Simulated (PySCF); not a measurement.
C4H16Si4.
Structure used (GFN2-xTB), in Å, numbered top down from 1:
```xyz
24
C4H16Si4 angstrom
C     -3.566   -0.766    0.222
C     -2.070   -0.571   -0.002
C     -1.678    0.902   -0.015
Si     0.193    1.187   -0.277
C      1.138    0.562    1.273
Si     2.971    0.072    1.013
Si     3.038   -0.869   -1.110
Si     1.128    0.047   -2.085
H     -3.866   -0.345    1.179
H     -4.135   -0.272   -0.563
H     -3.821   -1.824    0.218
H     -1.522   -1.092    0.788
H     -1.788   -1.030   -0.953
H     -1.998    1.361    0.923
H     -2.233    1.406   -0.809
H      0.379    2.651   -0.334
H      0.617   -0.317    1.660
H      1.072    1.307    2.065
H      3.373   -0.774    2.147
H      3.780    1.295    1.133
H      4.286   -0.570   -1.824
H      3.023   -2.340   -1.072
H      1.434    0.945   -3.207
H      0.232   -0.946   -2.697
```

Probes without a nucleus sit at each ring's centroid and 1 Å off its mean plane on both sides; NICS is minus the shielding there, NICSzz its component along the normal. Level: GIAO PBE0/pcSseg-1 (PySCF, non-relativistic, gas phase) on the GFN2-xTB geometry, one conformer.

Ring bond lengths (Å), with Mayer bond orders in brackets: Si4–C5 1.920 (0.89), C5–Si6 1.916 (0.91), Si6–Si7 2.323 (0.88), Si7–Si8 2.333 (0.86), Si8–Si4 2.333 (0.90).

**Question.** Give the NICS values of each ring in ppm.

**Answer.** 
```csv
ring,type,NICS(0),"NICS(1), two faces","NICS(1)zz, two faces",rms pucker (Å),"centre to ring atoms, mean (Å)"
Si4–C5–Si6–Si7–Si8,5-membered ring with 4 Si; formal bonds all single,-2.7,-2.8 / -3.0,0.3 / 1.7,0.18,1.82
```

**Question.** What can be read from them?

**Answer.** 
- Si4–C5–Si6–Si7–Si8: mean NICS(1)zz 1.0 ppm, near zero. Si4, C5, Si6, Si7, Si8 have four or more neighbours; no verdict on aromaticity is drawn.

**Question.** At the first NICS(1) probe listed for ring Si4–C5–Si6–Si7–Si8, 1 Å off the ring, how large is the induced field along the normal in 14.1 T applied along it?

**Answer.** NICSzz × B0 = 0.3 ppm × 14.1 T = 4 μT, along the applied field.

**Question.** Give the inner angles of the rings and the Hirshfeld charges of the ring atoms.

**Answer.** 
- Si4–C5–Si6–Si7–Si8: Si4 105.6° (+0.274 e), C5 116.4° (-0.250 e), Si6 104.8° (+0.238 e), Si7 101.5° (+0.141 e), Si8 101.3° (+0.140 e); sum 529.6° against 540° for a flat convex ring.

**Question.** How shielded are the nuclei of the rings and their hydrogens (means over atoms taken as equivalent)?

**Answer.** 
```
atoms                  environment  σ isotropic (ppm)  principal values of the symmetric part, first atom (ppm)
  Si4                  SiH silicon              376.9                                       317.5, 397.7, 415.4
   C5  sp3 carbon bound to silicon              195.9                                       185.5, 191.9, 210.2
  Si6                 SiH2 silicon              415.3                                       361.2, 411.6, 472.9
  Si7                 SiH2 silicon              471.4                                       446.8, 465.9, 501.5
  Si8                 SiH2 silicon              480.2                                       463.0, 472.1, 505.6
  H16                Si–H hydrogen              27.18                                          23.8, 24.9, 32.9
  H17           methylene hydrogen              31.94                                          25.5, 31.3, 39.1
  H18           methylene hydrogen              31.35                                          24.7, 28.9, 40.4
  H19                Si–H hydrogen              27.35                                          23.1, 25.0, 33.9
  H20                Si–H hydrogen              27.71                                          23.7, 25.4, 34.1
  H21                Si–H hydrogen              28.31                                          24.2, 25.2, 35.5
  H22                Si–H hydrogen              28.26                                          24.7, 25.2, 34.9
  H23                Si–H hydrogen              28.45                                          24.3, 25.5, 35.5
  H24                Si–H hydrogen              28.34                                          24.0, 26.8, 34.3
```

The list is cut; further classes of hydrogen are left out.

Timing: the PBE0/pcSseg-1 NMR shielding run behind this (24 atoms in its input) needed 69 s of wall time on one thread of Arm Neoverse V1, with a peak memory of 1.1 GiB. The host was shared with other jobs.
